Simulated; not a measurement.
`F[CH2][SnH2][Cl]` + `[NH2][AlH2]` → `FC[NH][AlH2]` + `[Cl][SnH3]`  (substitution at a C–Sn bond)

Gas-phase electronic energies from the program, PBE0-D4/def2-TZVP geometries. CCSD(T)/CBS adds triple-zeta CCSD(T) − MP2 to the extrapolated MP2 energy (def2 sets, frozen cores). This one scheme is used for every species. Functionals use def2-TZVPP. B3LYP here is the variant with VWN-RPA as its local correlation; programs differ in this. def2 core potentials past Kr. For Sn outer-core shells are correlated without core-valence functions, which leaves a few kJ/mol of doubt a bond. One conformer a species, not always the lowest.

**Question.** Is it downhill or uphill in electronic energy at CCSD(T)/CBS, and by how much? (Best estimate.)

**Answer.** The program gave: Uphill: ΔE = +1.3 kcal/mol.

**Question.** What do these levels give: PBE-D4, PBE0-D4, r2SCAN, B3LYP, SCS-MP2/def2-TZVPP, HF/def2-QZVPP? (An estimate is asked.)

**Answer.** The calculation gave: PBE-D4 0.1, PBE0-D4 -0.7, r2SCAN -0.3, B3LYP -0.3, SCS-MP2/def2-TZVPP -0.2, HF/def2-QZVPP -2.9 kcal/mol.

Largest T1 diagnostic among the species: 0.012.

In def2-TZVPP, CCSD(T) changes the Hartree–Fock value by +2.7 kcal/mol (the triples alone add +0.2 kcal/mol) and MP2 changes it by +3.4 kcal/mol. From PBE to PBE0 (25 % exact exchange), in def2-TZVPP and without D4, ΔE moves by −0.9 kcal/mol.

Wall times of runs on species here (5 to 9 atoms): PBE-D4/def2-TZVPP single point (4 runs), 1.1 to 2.2 s each on 2 to 4 threads; CCSD(T)/def2-QZVPP single point, 77 s on 2 threads. They ran on Arm Neoverse V1 or Arm Neoverse V2 (where recorded). Some hosts were shared, and the program was a development build.
